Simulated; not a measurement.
Reactions of CH$_{7}$BOSi$_{2}$, SMILES `OB[SiH]1C[SiH2]1`.

Calculated with an electronic-structure code (gas phase, PBE0-D4/def2-TZVP geometries, no zero-point term in ΔE). CBS: MP2 limit from def2 TZ/QZ plus the TZ coupled-cluster correction, frozen cores. This one scheme is used for every species. Functionals use def2-TZVPP. def2 core potentials past Kr. For Te outer-core shells are correlated without core-valence functions, which leaves a few kJ/mol of doubt a bond. Each species was taken in one conformer, which may not be the lowest. Close contacts that the SMILES don't draw, and that count in the energies: H···Si 1.63 Å in `O[SiH]1C[SiH2]1`; H···Al 1.99 Å in `[AlH2][SiH2][SiH]1C[SiH2]1`.

| reaction | CCSD(T)/CBS(def2) (kcal/mol) |
| --- | --- |
| `OB[SiH]1C[SiH2]1` + `N#CO` → `N#COBO` + `C1[SiH2][SiH2]1` | -31.8 |
| `OB[SiH]1C[SiH2]1` + `CCBO` → `O[SiH]1C[SiH2]1` + `CCBBO` | 25.7 |
| `OB[SiH]1C[SiH2]1` + `BCl` → `ClB[SiH]1C[SiH2]1` + `BO` | -3.0 |
| `OB[SiH]1C[SiH2]1` + CH₃NH₂ → `CNBO` + `C1[SiH2][SiH2]1` | -30.9 |
| `OB[SiH]1C[SiH2]1` + `C[SiH](N)O` → `N[SiH]1C[SiH2]1` + `C[SiH](O)BO` | 13.3 |
| `OB[SiH]1C[SiH2]1` + H₂Te → `OB[TeH]` + `C1[SiH2][SiH2]1` | -13.8 |
| `OB[SiH]1C[SiH2]1` + `[AlH2][SiH2]C[SiH3]` → `OBC[SiH3]` + `[AlH2][SiH2][SiH]1C[SiH2]1` | -13.4 |
| `OB[SiH]1C[SiH2]1` + `O[SiH2]N[SiH2][AlH2]` → `OBN[SiH2]O` + `[AlH2][SiH2][SiH]1C[SiH2]1` | ? |
| `OB[SiH]1C[SiH2]1` + `C#C[SiH2]F` → `C#CBO` + `F[SiH2][SiH]1C[SiH2]1` | ? |
| `OB[SiH]1C[SiH2]1` + `CBC(C)C` → `CB[SiH]1C[SiH2]1` + `CC(C)BO` | ? |

(1) Fill in the missing values. (An estimate is asked.)

Largest T1 diagnostic: 0.015, for `ClB[SiH]1C[SiH2]1`.

Results:

(1) The calculation gave: `OB[SiH]1C[SiH2]1` + `O[SiH2]N[SiH2][AlH2]` → `OBN[SiH2]O` + `[AlH2][SiH2][SiH]1C[SiH2]1`: -26.4 kcal/mol; `OB[SiH]1C[SiH2]1` + `C#C[SiH2]F` → `C#CBO` + `F[SiH2][SiH]1C[SiH2]1`: -5.7 kcal/mol; `OB[SiH]1C[SiH2]1` + `CBC(C)C` → `CB[SiH]1C[SiH2]1` + `CC(C)BO`: -10.1 kcal/mol.

Wall-clock times of runs on species here (3 to 16 atoms): PBE0-D4/def2-TZVPP single point (28 runs), 0.25 to 16 s each on 2 to 4 threads; PBE0-D4/def2-TZVP vibrational analysis (20 runs), 1.5 s to 4.8 min each on 2 to 4 threads, plus one NVIDIA H100 GPU for one of the runs. They ran on various AMD EPYC, Arm Neoverse and Intel Xeon processors (where recorded). Some hosts and some GPUs were shared, and the program was a development build.
